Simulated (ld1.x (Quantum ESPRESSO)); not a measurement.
Pseudopotential generation for copper: PAW, LDA (PZ), scalar-relativistic.

ld1.x (Quantum ESPRESSO) 7.5 was run on this input:

```
&input
   title='Cu', zed=29., rel=1, dft='PZ', iswitch=3,
   config='[Ar] 3d10 4s1 4p0',
   nld=3, rlderiv=1.60, eminld=-10.0, emaxld=5.0, deld=0.04
 /
 &inputp
   pseudotype=3, lpaw=.true., tm=.true., lloc=-2, rcloc=1.45,
   nlcc=.true., new_core_ps=.true., rcore=0.65,
   which_augfun='PSQ', rmatch_augfun_nc=.true.,
   file_pseudopw='Cu.UPF', file_wfcaegen='ae.wfc', file_wfcncgen='nc.wfc', file_beta='beta', file_chi='chi', file_wfcusgen='us.wfc'
 /
6
3S  1  0   2.00   0.00  1.25  1.35  0.0
4S  2  0   1.00   0.00  1.25  1.35  0.0
3P  2  1   6.00   0.00  1.35  1.45  0.0
4P  3  1   0.00   0.00  1.35  1.45  0.0
3D  3  2  10.00   0.00  0.55  0.75  0.0
3D  3  2   0.00   3.00  0.55  0.75  0.0
 &test
   configts(1)='3s2 3p6 3d10 4s1 4p0'
 /
```

Command:

```bash
ld1.x < Cu.in > Cu.out
```

The program printed (shortened: banner, matrices, multipoles, cross overlaps and the repeated all-electron block are left out):

```
Program LD1 v.7.5
     --------------------------- All-electron run ----------------------------

     Cu
     scalar relativistic calculation

     atomic number is 29.00
     dft =PZ   lsd =0 sic =0 latt =0  beta=0.20 tr2=1.0E-14
     Exchange-correlation= PZ
                           (   1   1   0   0   0   0   0)
     mesh =1199 r(mesh) = 100.25372 a.u. xmin = -7.00 dx = 0.01250
     1 Ry =  13.60569312 eV, c = 137.03599908

     n l     nl                  e(Ry)          e(Ha)          e(eV)
     1 0     1S 1( 2.00)      -649.2415      -324.6208     -8833.3811
     2 0     2S 1( 2.00)       -77.9384       -38.9692     -1060.4063
     2 1     2P 1( 6.00)       -67.3571       -33.6786      -916.4405
     3 0     3S 1( 2.00)        -8.3899        -4.1950      -114.1505
     3 1     3P 1( 6.00)        -5.2942        -2.6471       -72.0319
     3 2     3D 1(10.00)        -0.3913        -0.1957        -5.3243
     4 0     4S 1( 1.00)        -0.3576        -0.1788        -4.8648
     4 1     4P 1( 0.00)        -0.0577        -0.0288        -0.7850

     final scf error:  4.2E-15 reached in  29 iterations

     Etot =   -3304.518170 Ry,   -1652.259085 Ha,  -44960.260135 eV

     Ekin =    3352.291624 Ry,    1676.145812 Ha,   45610.251097 eV
     Encl =   -7962.289539 Ry,   -3981.144769 Ha, -108332.468018 eV
     Eh   =    1435.273990 Ry,     717.636995 Ha,   19527.897457 eV
     Exc  =    -129.794245 Ry,     -64.897123 Ha,   -1765.940670 eV

     normalization and overlap integrals

     s(1S/1S) =  1.000000  <r> =   0.0522  <r2> =    0.0037  r(max) =   0.0341
     s(2S/2S) =  1.000000  <r> =   0.2357  <r2> =    0.0655  r(max) =   0.1960
     s(2P/2P) =  1.000000  <r> =   0.2066  <r2> =    0.0524  r(max) =   0.1585
     s(3S/3S) =  1.000000  <r> =   0.7133  <r2> =    0.5889  r(max) =   0.6112
     s(3P/3P) =  1.000000  <r> =   0.7502  <r2> =    0.6671  r(max) =   0.6189
     s(3D/3D) =  1.000000  <r> =   1.0470  <r2> =    1.5711  r(max) =   0.5961
     s(4S/4S) =  1.000000  <r> =   2.8937  <r2> =    9.8815  r(max) =   2.2428
     s(4P/4P) =  1.000000  <r> =   4.8595  <r2> =   29.3066  r(max) =   3.5173

     ------------------------ End of All-electron run ------------------------

     --------------------- Generating PAW atomic setup --------------------

      Generating local potential from pseudized AE potential:
      Matching radius rcloc =   1.4500
      Enforcing V''(0)=0 (lloc=-2)

      Local pseudo, rcloc= 1.466 Estimated cut-off energy=    14.97 Ry

      Computing core charge for nlcc:

       r > 0.65 : true rho core
      Core charge pseudized with two Bessel functions
      Integrated core pseudo-charge :   0.76
      Wfc-us  3S rcutus= 1.360  Estimated cut-off energy=    30.13 Ry
      Wfc-us  4S rcutus= 1.360  Estimated cut-off energy=    62.18 Ry
      Wfc-us  3P rcutus= 1.466  Estimated cut-off energy=    40.10 Ry
      Wfc-us  4P rcutus= 1.466  Estimated cut-off energy=    76.04 Ry
      Wfc-us  3D rcutus= 0.747  Estimated cut-off energy=   201.52 Ry
      Wfc-us  3D rcutus= 0.747  Estimated cut-off energy=   213.25 Ry

     Required augmentation: PSQ   radius:    1.450000

     Q pseudized with Bessel functions
     Expected ecutrho=    1360.9766 due to l1=  2   l2=  2

     Estimated PAW energy = -481.375983 Ryd

     ------------------- End of pseudopotential generation -------------------

     Computing logarithmic derivative in   1.59038
     Computing logarithmic derivative in   1.59038
     Computing the partial wave expansion
     R is outside the sphere for l=    0 j= 0.00
     R is outside the sphere for l=    0 j= 0.00
     R is outside the sphere for l=    1 j= 0.00
     R is outside the sphere for l=    1 j= 0.00
     R is outside the sphere for l=    2 j= 0.00
     R is outside the sphere for l=    2 j= 0.00

     ---------------------- Testing the pseudopotential ----------------------

     Cu
     scalar relativistic calculation

     atomic number is 29.00   valence charge is 19.00
     dft = SLA  PZ   NOGX NOGC   lsd =0 sic =0 latt =0  beta=0.20 tr2=1.0E-14
     mesh =1199 r(mesh) = 100.25372 xmin = -7.00 dx = 0.01250

     n l     nl             e AE (Ry)        e PS (Ry)    De AE-PS (Ry)
     1 0     3S   1( 2.00)       -8.38991       -8.38994        0.00004
     2 1     3P   1( 6.00)       -5.29424       -5.29428        0.00004
     3 2     3D   1(10.00)       -0.39133       -0.39137        0.00004
     2 0     4S   1( 1.00)       -0.35756       -0.35758        0.00002
     3 1     4P   1( 0.00)       -0.05769       -0.05773        0.00003

     eps = 4.8E-15  iter =  7

     Etot =   -3304.518170 Ry,   -1652.259085 Ha,  -44960.260135 eV
     Etotps =  -481.375988 Ry,    -240.687994 Ha,   -6549.453964 eV

     Ekin =     439.488138 Ry,     219.744069 Ha,    5979.540733 eV
     Encl =   -1144.294745 Ry,    -572.147372 Ha,  -15568.923138 eV
     Ehrt =     353.224849 Ry,     176.612424 Ha,    4805.868898 eV
     Ecxc =    -129.794230 Ry,     -64.897115 Ha,   -1765.940457 eV
     (Ecc =      -1.388145 Ry,      -0.694073 Ha,     -18.886677 eV)

     ---------------------- End of pseudopotential test ----------------------
```

Generation and configuration tests took about 1 s on one core of a shared server CPU.

Transferability test of the new file with ld1.x, input:

```
&input
   title='Cu', zed=29., rel=1, dft='PZ', iswitch=2,
   config='[Ar] 3d10 4s1 4p0'
 /
 &test
   file_pseudo='Cu.UPF', nconf=10,
   configts(1)='3s2 3p6 3d10 4s1 4p0',
   configts(2)='3s2 3p6 3d10 4s0 4p0',
   configts(3)='3s2 3p6 3d9 4s0 4p0',
   configts(4)='3s2 3p6 3d8 4s0 4p0',
   configts(5)='3s2 3p6 3d10 4s0.5 4p0',
   configts(6)='3s2 3p6 3d10 4s0 4p1',
   configts(7)='3s2 3p6 3d9 4s2 4p0',
   configts(8)='3s2 3p6 3d9 4s1 4p1',
   configts(9)='3s2 3p6 3d10 4s1 4p0', lsdts(9)=1,
   configts(10)='3s2 3p6 3d9 4s0 4p0', lsdts(10)=1
 /
```

```bash
ld1.x < Cu.test.in > Cu.test.out
```

Pseudopotential blocks of its output, shortened (energy terms left out):

```
     ---------------------- Testing the pseudopotential ----------------------

     n l     nl             e AE (Ry)        e PS (Ry)    De AE-PS (Ry)
     1 0     3S   1( 2.00)       -8.38991       -8.38994        0.00004
     2 1     3P   1( 6.00)       -5.29424       -5.29428        0.00004
     3 2     3D   1(10.00)       -0.39133       -0.39137        0.00004
     2 0     4S   1( 1.00)       -0.35756       -0.35758        0.00002
     3 1     4P   1( 0.00)       -0.05769       -0.05773        0.00003

     eps = 4.3E-15  iter =  7

     Etot =   -3304.518170 Ry,   -1652.259085 Ha,  -44960.260135 eV
     Etotps =  -481.375988 Ry,    -240.687994 Ha,   -6549.453966 eV

     ---------------------- End of pseudopotential test ----------------------
```

The test run then stopped with an error in new_paw_hamiltonian: “negative rho”.
